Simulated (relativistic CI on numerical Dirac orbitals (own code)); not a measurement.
## Inner-shell lines of Th74+

Calculated at this level of theory: Dirac-Coulomb-Breit CI, separate exchange-only KLI orbitals for each configuration, model QED, unscaled Slater integrals (own radial code, finite nucleus).

CI space (outside the closed core 1s2 2s2): 2p6 3s2 3p4, 2p5 3s2 3p4 3d, 2p5 3s2 3p4 4s, 2p5 3s2 3p4 4d, 2p5 3s 3p5 3d, 2p5 3s 3p5 4d, 2p5 3s 3p5 4s. Levels of other configurations are missing.

The table holds the strongest lines. The upper levels have an inner-shell vacancy. Auger decay, open to those above the ionisation limit, is not computed, and radiative decays to configurations outside the model are missing too. Absolute energies can be off by a few tenths of a per cent, so close lines can change order. LS names give the leading component, which can be well under half, for lower levels too. Brackets number the levels in order of energy.

| λ (Å) | Upper | Lower | A (s⁻¹) | gA (s⁻¹) |
| --- | --- | --- | --- | --- |
| 0.907781 | 2p5 3s2 3p4 3d 3D°_3 [32] | 2p6 3s2 3p4 3P_2 [1] | 1.83e+15 | 1.28e+16 |
| 0.906485 | 2p5 3s2 3p4 3d 1F°_3 [94] | 2p6 3s2 3p4 1D_2 [4] | 3.05e+15 | 2.13e+16 |
| 0.906274 | 2p5 3s2 3p4 3d 3D°_2 [88] | 2p6 3s2 3p4 3P_1 [3] | 3.92e+15 | 1.96e+16 |
| 0.906122 | 2p5 3s2 3p4 3d 3D°_3 [38] | 2p6 3s2 3p4 3P_2 [1] | 2.26e+15 | 1.58e+16 |
| 0.905779 | 2p5 3s2 3p4 3d 1P°_1 [43] | 2p6 3s2 3p4 1S_0 [2] | 5.38e+15 | 1.61e+16 |
| 0.905295 | 2p5 3s2 3p4 3d 3P°_2 [99] | 2p6 3s2 3p4 1D_2 [4] | 1.50e+15 | 7.48e+15 |
| 0.905291 | 2p5 3s2 3p4 3d 3P°_2 [40] | 2p6 3s2 3p4 3P_2 [1] | 5.17e+15 | 2.58e+16 |
| 0.905027 | 2p5 3s2 3p4 3d 3D°_2 [100] | 2p6 3s2 3p4 1D_2 [4] | 2.71e+15 | 1.35e+16 |
| 0.905016 | 2p5 3s2 3p4 3d 3S°_1 [41] | 2p6 3s2 3p4 3P_2 [1] | 5.22e+15 | 1.57e+16 |
| 0.904962 | 2p5 3s2 3p4 3d 3S°_1 [97] | 2p6 3s2 3p4 3P_1 [3] | 5.19e+15 | 1.56e+16 |
| 0.904646 | 2p5 3s2 3p4 3d 3D°_1 [165] | 2p6 3s2 3p4 3P_0 [5] | 5.93e+15 | 1.78e+16 |
| 0.904412 | 2p5 3s2 3p4 3d 3P°_1 [110] | 2p6 3s2 3p4 1D_2 [4] | 4.13e+15 | 1.24e+16 |
| 0.90392 | 2p5 3s2 3p4 3d 1F°_3 [113] | 2p6 3s2 3p4 1D_2 [4] | 2.53e+15 | 1.77e+16 |
| 0.903461 | 2p5 3s2 3p4 3d 3D°_3 [44] | 2p6 3s2 3p4 3P_2 [1] | 1.35e+15 | 9.45e+15 |
| 0.903388 | 2p5 3s2 3p4 3d 3P°_2 [112] | 2p6 3s2 3p4 3P_1 [3] | 1.03e+15 | 5.14e+15 |
| 0.732836 | 2p5 3s2 3p4 3d 3D°_1 [269] | 2p6 3s2 3p4 3P_1 [3] | 2.31e+15 | 6.92e+15 |
| 0.732821 | 2p5 3s2 3p4 3d 3G°_3 [271] | 2p6 3s2 3p4 1D_2 [4] | 2.91e+15 | 2.04e+16 |
| 0.73278 | 2p5 3s2 3p4 3d 3P°_2 [197] | 2p6 3s2 3p4 3P_2 [1] | 2.83e+15 | 1.41e+16 |
| 0.732705 | 2p5 3s2 3p4 3d 3P°_1 [198] | 2p6 3s2 3p4 3P_2 [1] | 3.48e+15 | 1.04e+16 |
| 0.732555 | 2p5 3s2 3p4 3d 3D°_2 [270] | 2p6 3s2 3p4 3P_1 [3] | 2.27e+15 | 1.13e+16 |
| 0.732526 | 2p5 3s2 3p4 3d 3D°_3 [199] | 2p6 3s2 3p4 3P_2 [1] | 3.76e+15 | 2.63e+16 |
| 0.732502 | 2p5 3s2 3p4 3d 3D°_1 [201] | 2p6 3s2 3p4 1S_0 [2] | 3.55e+15 | 1.06e+16 |
| 0.731785 | 2p5 3s2 3p4 3d 3P°_1 [272] | 2p6 3s2 3p4 1D_2 [4] | 2.57e+15 | 7.71e+15 |
| 0.731697 | 2p5 3s2 3p4 3d 3P°_2 [273] | 2p6 3s2 3p4 1D_2 [4] | 2.43e+15 | 1.22e+16 |
| 0.731576 | 2p5 3s2 3p4 3d 3D°_1 [410] | 2p6 3s2 3p4 3P_0 [5] | 3.78e+15 | 1.13e+16 |
| 0.731176 | 2p5 3s2 3p4 3d 3P°_2 [273] | 2p6 3s2 3p4 3P_1 [3] | 1.25e+15 | 6.27e+15 |
| 0.730717 | 2p5 3s2 3p4 3d 3F°_3 [276] | 2p6 3s2 3p4 1D_2 [4] | 8.29e+14 | 5.80e+15 |
| 0.700075 | 2p5 3s2 3p4 4d 3D°_3 [253] | 2p6 3s2 3p4 3P_2 [1] | 1.21e+15 | 8.44e+15 |
| 0.699888 | 2p5 3s2 3p4 4d 3P°_2 [254] | 2p6 3s2 3p4 3P_2 [1] | 1.71e+15 | 8.57e+15 |
| 0.699793 | 2p5 3s2 3p4 4d 3P°_1 [255] | 2p6 3s2 3p4 3P_2 [1] | 2.04e+15 | 6.12e+15 |
| 0.699674 | 2p5 3s2 3p4 4d 1P°_1 [259] | 2p6 3s2 3p4 1S_0 [2] | 1.59e+15 | 4.77e+15 |
| 0.698009 | 2p5 3s2 3p4 4d 1F°_3 [402] | 2p6 3s2 3p4 1D_2 [4] | 1.10e+15 | 7.68e+15 |
| 0.697969 | 2p5 3s2 3p4 4d 1D°_2 [403] | 2p6 3s2 3p4 1D_2 [4] | 1.22e+15 | 6.10e+15 |
| 0.697792 | 2p5 3s2 3p4 4d 3D°_1 [497] | 2p6 3s2 3p4 3P_0 [5] | 2.11e+15 | 6.33e+15 |
| 0.697513 | 2p5 3s2 3p4 4d 3D°_3 [262] | 2p6 3s2 3p4 3P_2 [1] | 7.91e+14 | 5.54e+15 |

Time and hardware: the calculation behind this took 2.2 s of wall time on one thread (processor not recorded).
